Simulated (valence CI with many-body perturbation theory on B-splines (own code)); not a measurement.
**Md⁵⁰⁺: calculated level list**

Computed by valence CI with perturbative core correlation (CI+MBPT): five valence electrons over a frozen Dirac-Fock core [Kr] 4d10, radial functions for each j: 7 s, 7 p, 7 d, 7 f, 4 g, 2 h, with the one-electron correlation potential Σ1, the two-electron term Σ2, the three-electron term Σ3, Breit, model QED; selected CI, second order for the rest, scaled by the run's own slope (own B-spline code, finite nucleus).

No measured spectrum was set against this ion. As an estimate, large intervals hold to a few tenths of a per cent, small ones and those within an open d or f shell to about a per cent. Among the levels kept, up to 930 cm⁻¹ of a level comes from second order outside the variational space, and about a tenth of that is noise between levels of different J, which matters for small intervals. Only levels of the ground parity were solved; by the run's estimate the other parity begins above the list, which can be wrong where configurations are misplaced.

Levels 181 to 194 of 194, with energies above the lowest level, (4f5/2^5) J=5/2. "Leading %" is the weight of the configuration and term that name the level; weights of strongly mixed levels are sums over their largest components and can fall short. In the jj column 3d3/2^4 stands for four electrons in 3d with j = 3/2. Lifetimes count E1, E2, E3, M1 and M2 decay at the calculated energies, and are blank where another channel may lead or the interval is too uncertain; long ones can be off by a factor of two.

| No. | Configuration | Term | J | E (cm⁻¹) | Leading % | g | Lifetime | Leading jj |
| --- | --- | --- | --- | --- | --- | --- | --- | --- |
| 181 | 4f⁵ | ²F° | 5/2 | 964780 | 28 | 1.000 | 2.46 μs | 4f5/2 4f7/2^4 (90 %) |
| 182 | 4f⁵ | ²F° | 7/2 | 966360 | 56 | 1.076 |  | 4f5/2^2 4f7/2^3 (66 %) |
| 183 | 4f⁵ | ²G° | 9/2 | 971960 | 50 | 1.063 | 3.39 μs | 4f5/2 4f7/2^4 (84 %) |
| 184 | 4f⁵ | ²G° | 7/2 | 980180 | 38 | 1.063 | 3.77 μs | 4f5/2 4f7/2^4 (80 %) |
| 185 | 4f⁵ | ⁴I° | 15/2 | 986110 | 38 | 1.110 | 2.00 μs | 4f7/2^5 (85 %) |
| 186 | 4f⁵ | ²K° | 13/2 | 986450 | 49 | 1.005 | 3.93 μs | 4f5/2 4f7/2^4 (93 %) |
| 187 | 4f⁵ | ²H° | 11/2 | 994360 | 59 | 1.081 | 3.46 μs | 4f5/2 4f7/2^4 (67 %) |
| 188 | 4f⁵ | ²D° | 5/2 | 994960 | 62 | 1.102 |  | 4f5/2^2 4f7/2^3 (59 %) |
| 189 | 4f⁵ | ²G° | 9/2 | 1011900 | 36 | 1.063 | 2.19 μs | 4f7/2^5 (66 %) |
| 190 | 4f⁵ | ²D° | 3/2 | 1019400 | 46 | 1.049 | 2.37 μs | 4f7/2^5 (59 %) |
| 191 | 4f⁵ | ²P° | 1/2 | 1032200 | 86 | 0.575 | 3.39 μs | 4f5/2 4f7/2^4 (89 %) |
| 192 | 4f⁵ | ²H° | 9/2 | 1046200 | 42 | 1.019 | 2.81 μs | 4f5/2 4f7/2^4 (64 %) |
| 193 | 4f⁵ | ²F° | 7/2 | 1047100 | 60 | 1.055 | 3.47 μs | 4f5/2 4f7/2^4 (64 %) |
| 194 | 4f⁵ | ²H° | 11/2 | 1068800 | 50 | 1.079 | 1.98 μs | 4f7/2^5 (69 %) |

Where two levels of one J and parity lie close, their mixing, g and order are uncertain.

Time and hardware: the run behind this took 4.9 min of wall time on one thread of Intel Xeon at 2.3 GHz. The host was shared with other jobs.
